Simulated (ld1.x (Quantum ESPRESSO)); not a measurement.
**How hard is this actinium TM potential?**

```
Element                 : actinium (Ac)
Generator               : ld1.x (Quantum ESPRESSO) 7.5
Type                    : norm-conserving Troullier–Martins (Kleinman–Bylander form)
Functional              : LDA (PZ)
Relativity              : fully relativistic
Frozen core             : [Rn]
Valence charge          : 3
Reference configuration : 6d1 7s2 7p0
Partial waves           : 7s (bound): rc 2.75 bohr; 7p (bound, empty): rc 4.05 bohr; 6d (bound): rc 4.20 bohr; 5f channel at 0.2 Ry: rc 3.80 bohr
Local potential         : all-electron potential smoothed inside 3.55 bohr (lloc = -2)
Core correction         : none
```

Open shells are filled in proportion to 2j + 1 (rel_dist='average').

The pseudo-atom Hamiltonian at the reference potential is diagonalised in spherical Bessel functions j_l(qr) that vanish at 20 bohr, with q² up to the cutoff. All-electron valence levels (Ry): 7s -0.3005, 7p1/2 -0.1216, 7p3/2 -0.0830, 6d3/2 -0.1918, 6d5/2 -0.1638.

Question: How do the lowest levels (Ry) of each channel move with the cutoff, and are there ghosts?

Answer:

```
cutoff (Ry)     s #1     s #2  p1/2 #1  p3/2 #1  d3/2 #1  d5/2 #1  f5/2 #1  f5/2 #2  f7/2 #1  Σ f·Δε (mRy)
          8  -0.2909   0.0006  -0.1215  -0.0829  -0.1911  -0.1634   0.0904   0.1899   0.0904          19.8
         10  -0.2978  -0.0019  -0.1215  -0.0829  -0.1918  -0.1637   0.0904   0.1899   0.0904           5.4
         15  -0.2990  -0.0023  -0.1216  -0.0829  -0.1918  -0.1637   0.0904   0.1899   0.0904           3.0
         18  -0.2990  -0.0023  -0.1216  -0.0829  -0.1918  -0.1638   0.0904   0.1898   0.0904           3.0
         21  -0.2991  -0.0023  -0.1216  -0.0829  -0.1918  -0.1638   0.0904   0.1898   0.0904           2.8
         25  -0.2995  -0.0025  -0.1216  -0.0830  -0.1918  -0.1638   0.0903   0.1896   0.0904           2.0
         35  -0.3002  -0.0027  -0.1216  -0.0830  -0.1918  -0.1638   0.0902   0.1884   0.0904           0.7
         40  -0.3003  -0.0028  -0.1216  -0.0830  -0.1918  -0.1638   0.0900   0.1869   0.0904           0.5
        400  -0.3005  -0.0029  -0.1216  -0.0830  -0.1918  -0.1638  -0.0534   0.0930  -0.0112           0.0
```

Result: no extra level below or beside the all-electron valence levels (s, p1/2, p3/2, d3/2, d5/2, f5/2, f7/2 tested); 10 mRy is reached at 10 Ry and 1 mRy at 30 Ry.

Time and hardware: the calculation behind this took 2.1 s of wall time on one thread (processor not recorded).
